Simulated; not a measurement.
`CC(=O)/C=C\O` + `C[Se][SiH2]O` → `CO[SiH2][Se]C` + `O=C/C=C\O`  (substitution at a C–C bond)

Program: an electronic-structure code. Geometries: PBE0-D4/def2-TZVP. ΔE: electronic, gas phase. CCSD(T)/CBS adds triple-zeta CCSD(T) − MP2 to the extrapolated MP2 energy (def2 sets, frozen cores). Double bonds are as drawn, so ΔE can hold a change between cis and trans. DFT in def2-TZVPP. B3LYP here is the variant with VWN-RPA as its local correlation; programs differ in this. For Se outer-core shells are correlated without core-valence functions, which leaves a few kJ/mol of doubt a bond. Scalar relativity is left out up to krypton. Each species was taken in one conformer, which may not be the lowest.

`CC(=O)/C=C\O`:

```xyz
12

C    -0.440   -1.618   -0.854
C     0.248   -0.411   -0.293
O     1.466   -0.258   -0.460
C    -0.530    0.555    0.436
C     0.088    1.651    0.948
O     1.366    1.892    0.819
H     0.277   -2.245   -1.380
H    -0.910   -2.190   -0.049
H    -1.237   -1.314   -1.538
H    -1.592    0.418    0.579
H    -0.454    2.412    1.506
H     1.719    1.108    0.286
```

`C[Se][SiH2]O`:

Cartesian coordinates in Å:
```
C -1.771 -0.198 0.198
Se -0.539 -1.346 -0.802
Si 1.352 -0.294 -0.183
O 1.341 1.267 -0.715
H -1.675 0.830 -0.143
H -1.573 -0.272 1.265
H -2.775 -0.562 -0.013
H 2.454 -1.080 -0.791
H 1.490 -0.272 1.301
H 1.695 1.927 -0.117
```

`CO[SiH2][Se]C`:

Z-matrix (Å, degrees):
```
C
O 1 1.408
H 1 1.097 2 111.6
H 1 1.091 2 108.2 3 -119.3
H 1 1.096 2 111.0 3 121.6
Si 2 1.639 1 123.2 3 -57.1
Se 6 2.268 2 114.9 1 -55.2
H 6 1.478 2 105.5 1 -174.1
H 6 1.490 2 109.8 1 64.0
C 7 1.960 6 97.8 2 87.6
H 10 1.088 7 110.6 6 -79.0
H 10 1.088 7 106.6 6 161.9
H 10 1.088 7 109.9 6 43.3
```

`O=C/C=C\O`:

Z-matrix (Å, degrees):
```
C
C 1 1.428
O 1 1.235 2 123.3
H 1 1.103 2 117.8 3 -180.0
C 2 1.361 1 118.6 3 0.0
H 2 1.080 1 120.8 3 -180.0
O 5 1.306 2 123.5 1 -0.0
H 5 1.088 2 122.4 1 180.0
H 7 1.010 5 105.2 2 -0.0
```

| level | ΔE (kJ/mol) | difference from CCSD(T)/CBS |
| --- | --- | --- |
| PBE-D4 | 76.3 | -4.5 |
| r2SCAN-D4 | 80.7 | -0.1 |
| PBE0-D4 | 80.0 | -0.8 |
| ωB97X-V | 76.9 | -3.9 |
| ωB97M-V | 79.2 | -1.6 |
| PBE | 77.5 | -3.3 |
| PBE0 | 81.2 | 0.4 |
| B3LYP | 74.5 | -6.3 |
| HF/def2-TZVPP | 74.6 | -6.2 |
| MP2/def2-TZVPP | 83.4 | 2.6 |
| CCSD/def2-TZVPP | 78.9 | -1.9 |
| HF/def2-QZVPP | 74.4 | -6.4 |
| SCS-MP2/def2-QZVPP | 79.3 | -1.5 |
| HF/CBS(def2) | 74.3 | -6.5 |
| MP2/CBS(def2) | 85.8 | 5.0 |
| CCSD/CBS(def2) | 81.3 | 0.5 |
| CCSD(T)/CBS | 80.8 | 0 |

Largest T1 diagnostic among the species: 0.018.

From PBE to PBE0 (25 % exact exchange), in def2-TZVPP and without D4, ΔE moves by +3.7 kJ/mol. In def2-TZVPP, CCSD(T) changes the Hartree–Fock value by +3.8 kJ/mol (the triples alone add −0.4 kJ/mol) and MP2 changes it by +8.8 kJ/mol.

CCSD(T)/CBS has its own doubt, a few kJ/mol and more with outer-core shells, so smaller differences from it don't rank the levels.

Wall times of runs on species here (9 to 13 atoms): PBE-D4/def2-TZVPP single point (4 runs), 1.1 to 3.3 s each on 2 to 4 threads, plus one NVIDIA H100 GPU for one of the runs; r2SCAN-D4/def2-TZVPP single point (4 runs), 1.6 to 3.8 s each on 2 to 4 threads, plus one NVIDIA H100 GPU for one of the runs; wB97M-V/def2-TZVPP single point (4 runs), 4 to 9.5 s each on 2 to 4 threads, plus one NVIDIA H100 GPU for one of the runs; wB97X-V/def2-TZVPP single point (4 runs), 2.8 to 6.5 s each on 2 to 4 threads, plus one NVIDIA H100 GPU for one of the runs; CCSD(T)/def2-TZVPP single point (4 runs), 5.5 s to 2 min each on 2 to 4 threads, plus one NVIDIA H100 GPU for one of the runs; PBE0-D4/def2-TZVP vibrational analysis (2 runs), 68 to 84 s each on 2 to 4 threads. They ran on various AMD EPYC and Arm Neoverse processors (where recorded). Some hosts and some GPUs were shared with other jobs. The program was a development build.
